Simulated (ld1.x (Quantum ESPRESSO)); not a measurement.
Scattering properties, PAW potential for ytterbium

ld1.x (Quantum ESPRESSO) 7.5 input, shortened:

```
&input
   title='Yb', zed=70., rel=1, dft='PBE', iswitch=3,
   config='[Xe] 4f14 5d0 6s1.75 6p0.25'
 /
 &inputp
   pseudotype=3, lpaw=.true., tm=.true., lloc=-1, rcloc=1.85,
   nlcc=.true., new_core_ps=.true., rcore=1.20,
   which_augfun='BESSEL', rmatch_augfun=1.45
 /
6
5S  1  0   2.00   0.00  1.55  1.70  0.0
6S  2  0   1.75   0.00  1.55  1.70  0.0
5P  2  1   6.00   0.00  2.35  2.55  0.0
6P  3  1   0.25   0.00  2.35  2.55  0.0
5D  3  2   0.00   0.00  2.10  2.55  0.0
5D  3  2   0.00   0.60  2.10  2.55  0.0
 &test
   configts(1)='5s2 5p6 5d0 6s1.75 6p0.25'
 /
```

The phase is arctan(r·u′/u) with u = r·R(r), unwrapped; energies in Ry, scanned from -6 to 5 Ry. A pole is an energy at which the radial function vanishes at the test radius. The pseudo phase is shifted by a multiple of π to meet the all-electron one at the reference energy, and phase errors are pseudo minus all-electron; the curves can meet again beyond the range given. Levels narrower than the energy grid can be missing from the lists of poles.

```json
{"channel": "s", "radius (bohr)": "2.74", "reference energy (Ry)": "-0.31", "poles, all-electron": "-4.02, 2.77", "poles, pseudo": "-4.02, 2.56", "unbroken range about the reference energy with phases within 0.05 rad": "below 3.4", "phase error 1 Ry above the reference energy (rad)": "-0.005"}
{"channel": "p", "radius (bohr)": "2.74", "reference energy (Ry)": "-0.10", "poles, all-electron": "-1.88, 4.36", "poles, pseudo": "-2.52, -1.89, 3.38", "unbroken range about the reference energy with phases within 0.05 rad": "-2.1 to 0.7", "phase error 1 Ry above the reference energy (rad)": "-0.116"}
{"channel": "d", "radius (bohr)": "2.74", "reference energy (Ry)": "-0.07", "poles, all-electron": "0.92", "poles, pseudo": "0.92", "unbroken range about the reference energy with phases within 0.05 rad": "below 2.9", "phase error 1 Ry above the reference energy (rad)": "-0.000"}
```

The ghost test of this file was not conclusive. Its overlap operator is not positive definite in a basis up to 400 Ry (lowest eigenvalue p -0.49), so the file is unfit for use: the generalised eigenproblem breaks down once the basis is large enough, and its test numbers describe a broken file.

Phases in the d channel:

```tsv
E (Ry)	all-electron	pseudo
-6.00	1.420	1.420
-5.74	1.417	1.417
-5.48	1.413	1.413
-5.22	1.409	1.409
-4.96	1.405	1.404
-4.70	1.400	1.400
-4.44	1.395	1.395
-4.18	1.389	1.389
-3.92	1.383	1.383
-3.66	1.376	1.375
-3.40	1.368	1.368
-3.14	1.359	1.359
-2.88	1.349	1.348
-2.62	1.337	1.336
-2.36	1.322	1.322
-2.10	1.305	1.305
-1.84	1.283	1.283
-1.58	1.255	1.255
-1.32	1.217	1.217
-1.06	1.161	1.161
-0.80	1.071	1.071
-0.54	0.897	0.897
-0.28	0.470	0.470
-0.02	-0.495	-0.495
0.24	-1.149	-1.149
0.50	-1.399	-1.399
0.76	-1.522	-1.522
1.02	-1.599	-1.599
1.28	-1.656	-1.657
1.54	-1.706	-1.707
1.80	-1.756	-1.757
2.06	-1.810	-1.813
2.32	-1.876	-1.884
2.58	-1.966	-1.984
2.84	-2.104	-2.148
3.10	-2.344	-2.467
3.36	-2.800	-3.105
3.62	-3.464	-3.811
3.88	-3.958	-4.190
4.14	-4.219	-4.377
4.40	-4.364	-4.484
4.66	-4.453	-4.554
4.92	-4.514	-4.605
```

The calculation behind this took 2.2 s of wall time on one thread (processor not recorded).
